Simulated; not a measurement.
Counterpoise correction, worked out

The pair of K⁺ (SMILES [K+], atom 1) and C2H4O (SMILES CC=O, atoms 2–8), both closed shells, in one local arrangement (a lower one may exist), relaxed at PBE0-D4/def2-TZVP:

K1  (0.345, 0.560, -3.721)
C2  (-0.296, -0.544, 0.899)
C3  (0.264, 0.506, 0.026)
O4  (0.263, 0.470, -1.189)
H5  (-1.062, -0.098, 1.543)
H6  (0.488, -0.900, 1.576)
H7  (-0.714, -1.373, 0.330)
H8  (0.712, 1.378, 0.536)
(Å)

Computed with an electronic-structure code (basis: def2-TZVPPD); correlated methods freeze the cores. The outer core shell of Li, Na, Mg and K is correlated. The def2 sets are not built for correlating such inner shells, so the correlated values are less sure here.

CCSD(T) total energies in eV:

| system | geometry | basis functions | energy |
| --- | --- | --- | --- |
| pair | pair | all | -20484.72005 |
| K⁺ | as in the pair | all (partner as ghosts) | -16304.29235 |
| C2H4O | as in the pair | all (partner as ghosts) | -4179.50130 |
| K⁺ | as in the pair | its own | -16304.24723 |
| C2H4O | as in the pair | its own | -4179.49573 |
| K⁺ | free (PBE0-D4 minimum) | its own | -16304.24723 |
| C2H4O | free (PBE0-D4 minimum) | its own | -4179.50088 |

(1) Work out the interaction energy with and without the counterpoise correction, the superposition error, and the binding energy from the relaxed fragments.

The T1 diagnostic stays at or below 0.015.

## Answers

(1) Without correction: -20484.72005 − (-16304.24723) − (-4179.49573) = -0.97709 eV.
With correction (each fragment in the whole basis): -20484.72005 − (-16304.29235) − (-4179.50130) = -0.92640 eV = -21.36 kcal/mol.
The superposition error is the difference, 0.05069 eV, 5 % of the uncorrected value: each fragment borrows its partner's functions.
Deformation from the free shapes: 0.00000 eV for K⁺ and 0.00515 eV for C2H4O.
Binding energy from relaxed fragments: -0.92640 + 0.00000 + 0.00515 = -0.92125 eV = -21.24 kcal/mol (electronic, without zero-point energy; negative means bound). For comparison, the corrected interaction energy by CCSD(T) at an estimated basis limit (MP2 extrapolated from triple and quadruple zeta, plus CCSD(T) − MP2 in triple zeta) is -0.980 eV; triple zeta with the correction binds less.

For scale, one of the runs: CCSD(T)/def2-TZVPPD, 218 basis functions, launched by `dft run in.yaml --threads 4 --pin off --events-out ev --progress --plain --max-ram 9574MiB`. Time: 21 s of wall clock on 4 CPU threads of an AMD EPYC 9R45; the host was shared. Peak host memory: 3.5 GiB.
